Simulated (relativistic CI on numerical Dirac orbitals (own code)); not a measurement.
**Slater and spin-orbit integrals, Md99+**

Calculated at this level of theory: Dirac-Coulomb-Breit CI, separate exchange-only KLI orbitals for each configuration, model QED (radiative potential, 1s self-energy scaled to tabulated hydrogen-like ionisation energies), unscaled Slater integrals (own radial code, finite nucleus).

Slater integrals F^k, G^k are unscaled and averaged over j, outside the closed core (none); ζ comes from projecting the Hamiltonian with its Breit term on Σ l·s of the shell.

- 1s 2s: G^0(1s,2s) = 943490 cm⁻¹; <r>(1s) = 0.0117, <r^2>(1s) = 0.0001951, <r>(2s) = 0.04649, <r^2>(2s) = 0.002626 (bohr units).
- 1s 2p: G^1(1s,2p) = 1.0062e+06, ζ(2p) = 3.7475e+07 cm⁻¹; <r>(1s) = 0.0117, <r^2>(1s) = 0.0001951, <r>(2p) = 0.04363, <r^2>(2p) = 0.002369 (bohr units).
- 1s 3s: G^0(1s,3s) = 239030 cm⁻¹; <r>(1s) = 0.0117, <r^2>(1s) = 0.0001948, <r>(3s) = 0.1117, <r^2>(3s) = 0.01442 (bohr units).

Averages of the first 10 configurations, taken without configuration mixing, which lowers the lowest level and can move excited configurations by several eV; other configurations of the list can lie among them:

| Configuration | Parity | States | Average energy above the lowest level (eV) |
| --- | --- | --- | --- |
| 1s2 | even | 1 | 2 |
| 1s 2s | even | 4 | 119774 |
| 1s 2p | odd | 12 | 124516 |
| 1s 3s | even | 4 | 144123 |
| 1s 3p | odd | 12 | 145531 |
| 1s 3d | even | 20 | 146523 |
| 1s 4s | even | 4 | 152311 |
| 1s 4p | odd | 12 | 152894 |
| 1s 4d | even | 20 | 153310 |
| 1s 4f | odd | 28 | 153450 |

Cost: a run of the calculation behind this needed 2.6 s (wall time) on one thread (processor not recorded).
